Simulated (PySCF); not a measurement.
Compound: WCpEt(CO)3, C10H10O3W (singlet state).
Bonds: W1–C2, W1–C3, W1–C4, W1–C5, W1–C6, W1–C12, W1–C19, W1–C21, W1–C23, C2–C3, C2–C6, C3–C4, C4–C5, C5–C6, C12–C13, C19–O20, C21–O22, C23–O24. Hydrogens: H7 on C2; H8 on C3; H9 on C4; H10 on C5; H11 on C6; H14, H15 on C12; H16, H17, H18 on C13.

The closed-shell ground state was solved at several levels (PySCF, density fitting, gas phase). Isolated species at its PBE0-D3(BJ)/def2-SVP geometry, gas phase. Atoms past krypton carry effective core potentials; spin–orbit coupling is left out.

| level | basis functions | total energy (Eh) | HOMO (eV) | LUMO (eV) | gap (eV) | dipole (D) |
| --- | --- | --- | --- | --- | --- | --- |
| B3LYP/def2-SVPD | 384 | -679.5068 | -6.19 | -1.64 | 4.55 | 4.49 |
| KT2/pcSseg-1 (def2-TZVP on W) | 311 | -690.4893 | -5.45 | -2.21 | 3.24 | 4.44 |

Problem. Estimate the row for PBE0/pcSseg-1 (def2-TZVP on W), a basis of 311 functions; the other rows only guide the guess.

Solution. Total energy -679.1672 Eh, HOMO -6.32 eV, LUMO -1.33 eV, gap 4.99 eV, dipole 4.39 D.

Problem. Over all these levels, which gives the widest orbital gap and which the narrowest?

Solution. PBE0/pcSseg-1 (def2-TZVP on W) (global hybrid, 25 % exact exchange) has the widest, 4.99 eV, and KT2/pcSseg-1 (def2-TZVP on W) (GGA) the narrowest, 3.24 eV. The two share the basis. From the narrowest to the widest the HOMO moves by -0.87 eV and the LUMO by +0.88 eV.

Problem. How far do the dipole and the HOMO energy spread over the levels?

Solution. The dipole runs from 4.39 to 4.49 D (mean 4.44 D) and the HOMO from -6.32 to -5.45 eV.

Wall times with 24 atoms in the input: KT2/pcSseg-1 W:def2-TZVP NMR shielding, 63 s; PBE0/pcSseg-1 W:def2-TZVP NMR shielding, 65 s; TDDFT B3LYP/def2-SVPD, 1.8 min. They ran on 2 threads of Intel Xeon 6975P-C. Each time covers all that its run computed. The hosts were shared, so the times are rough.
